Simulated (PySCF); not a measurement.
An unknown is described by computed data only.

Elements present: C, Ga, H, N and O. Monoisotopic mass: 112.9392 u.

| Quantity | Value |
| --- | --- |
| 1H NMR | chemical shifts (computed TMS as zero) by class: 5.57 (2 H) ppm [GIAO B3LYP/pcSseg-1 (pcSseg-2 on Ga)] |
| Triplet | lowest triplet excitation (Tamm–Dancoff): 4.71 eV [TDA CAM-B3LYP/def2-SVPD] |
| 13C NMR | chemical shifts (computed TMS as zero) by class: 130.6 (1 C) ppm [GIAO B3LYP/pcSseg-1 (pcSseg-2 on Ga)] |
| Couplings | largest of the computed one-bond spin–spin couplings (means over like bonds): 15N–13C -46.9, 17O–13C +22.6 Hz [PBE/pcJ-1 (pcSseg-1 on Ga)] |
| Rotational structure | rotational constants A, B, C: 126.373, 1.712, 1.690 GHz [PBE0-D3(BJ)/def2-SVP] |
| XPS | C1s 294.6, N1s 405.0, O1s 539.0 eV [ΔSCF SCAN, pcX-2 on the ionised atom, pcseg-1 elsewhere, spin-free X2C] |

Gas-phase values; electronic properties from PySCF, density fitting. Levels stand in brackets. Geometry: PBE0-D3(BJ)/def2-SVP; no solvent, vibrations or thermal averaging. The calculation (core ionisation apart) is non-relativistic and has no spin–orbit coupling, an omission that weighs most on gallium. NMR values are class means; diastereotopic atoms form classes of their own.

Question: Which formula fits the mass and the elements?

Answer: CH2GaNO (calculated 112.9392). No other formula that holds each of these elements comes within 0.0003 u with a fitting electron parity and a possible valence count.

Question: Give a SMILES that accounts for the data.

Answer: The one carbon: carbon bonded to N and O (130.6 ppm). All hydrogens form one class (5.57 ppm): hydrogen on gallium. The couplings run between: -46.9 Hz, nitrogen bonded to C and Ga and carbon bonded to N and O; +22.6 Hz, oxygen bonded to C and carbon bonded to N and O. The core levels belong to: C1s 294.6 eV, carbon bonded to N and O; N1s 405.0 eV, nitrogen bonded to C and Ga; O1s 539.0 eV, oxygen bonded to C. No core level of Ga was computed. The optimised geometry has point group C2v and is an asymmetric top. Structure: GaH2(NCO) (`[H][Ga]([H])[N]=C=O`). The assignments are read from this structure; whether some other isomer fits the data as well wasn't checked. NMR values of atoms bound to Ga lack the spin–orbit term that these neighbours bring.

Run times: 5 timed runs behind this (inputs of 6 atoms) needed 9.7 to 25 s of wall time each (median 17 s), on one thread (processor not recorded). Of these: B3LYP/pcSseg-1 Ga:pcSseg-2 NMR shielding, 9.7 s; TDDFT CAM-B3LYP/def2-SVPD, 17 s; PBE0-D3(BJ)/def2-SVP geometry optimisation, 17 s; PBE/pcJ-1 Ga:pcSseg-1 indirect spin-spin coupling, 25 s. This isn't a like-for-like benchmark.
